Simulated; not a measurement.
Relaxed structures of C2H3OSi (charge -1), closed shell (PBE0-D4/def2-TZVPD; forces vanish, vibrations not checked; lower isomers may exist, and structures with a doubtful reference or unclear bonds are left out; Å). Computed with an electronic-structure code (basis: def2-TZVPPD); correlated methods freeze the cores.

**Question.** Rank them by CCSD(T) energy, lowest first, and give each one's height above the lowest. Links in brackets join atoms within 1.22 times the sum of their covalent radii (1.1 for two metals). (An estimate is asked for; the value comes from the calculation.)
A.
C₂H₃OSi ([O][C][CH][SiH2]), total charge -1
```
7
angstrom
O 1.8510 -2.1505 1.0430
C 0.9244 -1.4279 0.9837
C -0.0675 -0.6079 0.8585
Si -0.1478 0.6149 -0.6857
H -0.8348 -0.6242 1.6250
H -0.4974 1.8630 0.1513
H -1.6269 0.3204 -1.0115
```
B.
C₂H₃OSi ([O][C][C][SiH3]), total charge -1
```
7
angstrom
O 1.4538 -2.3688 1.5860
C 0.9060 -1.4775 0.9891
C 0.3360 -0.5509 0.3683
Si -0.4524 0.7373 -0.4934
H 0.3487 1.3571 -1.6144
H -0.8434 1.9351 0.3401
H -1.7487 0.3677 -1.1756
```
C.
C₂H₃OSi ([OH][C][C][SiH2]), total charge -1
```
7
angstrom
O 1.1959 -2.3416 1.6764
C 0.6866 -1.3373 0.9686
C 0.1920 -0.4476 0.3032
Si -0.7182 0.7699 -0.8137
H 0.5297 1.4363 -1.4167
H -0.9413 1.8620 0.2458
H 1.9109 -1.9966 2.2207
```

**Answer.** By the calculation: B (0.00 kcal/mol), A (18.49 kcal/mol), C (53.30 kcal/mol). Heights count from the lowest.

T1 diagnostic: at most 0.018.

For scale, one of the runs: CCSD(T)/def2-TZVPPD, 213 basis functions, launched by `dft run in.yaml --threads 2 --pin off --events-out ev --progress --plain --max-ram 4352MiB`. Time: 88 s of wall clock on 2 CPU threads of an Arm Neoverse V1; the host was shared. Peak host memory: 3 GiB.
